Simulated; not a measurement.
N III, configuration [He] 2s2 2p1 (the NIST ground configuration).

Calculated with a radial shooting solver on a logarithmic mesh with Libxc functionals: non-relativistic Kohn-Sham, r2SCAN, spin-polarised, spherical densities, point nucleus; open shells are filled with parallel spins first; meta-GGA in the generalised Kohn-Sham scheme.

Energy parts (hartree):
| part | energy |
|---|---|
| total | -52.89865 |
| kinetic | 52.78453 |
| electron-nucleus | -118.26396 |
| Hartree | 18.33261 |
| exchange-correlation | -5.75183 |

Orbitals (lengths in bohr, moments of r in powers of bohr; r(max) is where P^2 peaks):
| orbital | occ. | eigenvalue (hartree) | r(max) |
|---|---|---|---|
| 1s up | 1 | -15.75771 | 0.1485 |
| 1s down | 1 | -15.71964 | 0.1483 |
| 2s up | 1 | -1.88467 | 0.9533 |
| 2s down | 1 | -1.76785 | 0.9670 |
| 2p up | 1 | -1.41805 | 0.8639 |
| 2p down | 0 | -1.30123 | 0.8903 |

The highest occupied level is 2p up at -38.587 eV. The density falls to 0.001 e/bohr^3 at r = 2.67 bohr. Summed over all electrons, <r^2> = 4.979 bohr^2, which gives a Langevin (diamagnetic) susceptibility term of -3.94 x 10^-6 cm^3/mol. The electron density at the nucleus is 209.7 e/bohr^3. Virial ratio -V/T = 2.00216. The spin density at the nucleus is 0.0274 e/bohr^3 (1s -0.3757, 2s 0.4031), a Fermi contact field of 1.44 T. For comparison, the ionisation energy in NIST's Atomic Spectra Database is 47.445 eV (semi-empirical). In exact Kohn-Sham theory the highest level is minus the ionisation energy, but local and semilocal functionals leave it too shallow, through self-interaction and a potential that decays too fast; potentials with the right tail come closer. Spin moment in Bohr magnetons: 1.

The run behind this needed 0.07 s of wall time on one thread (processor not recorded).
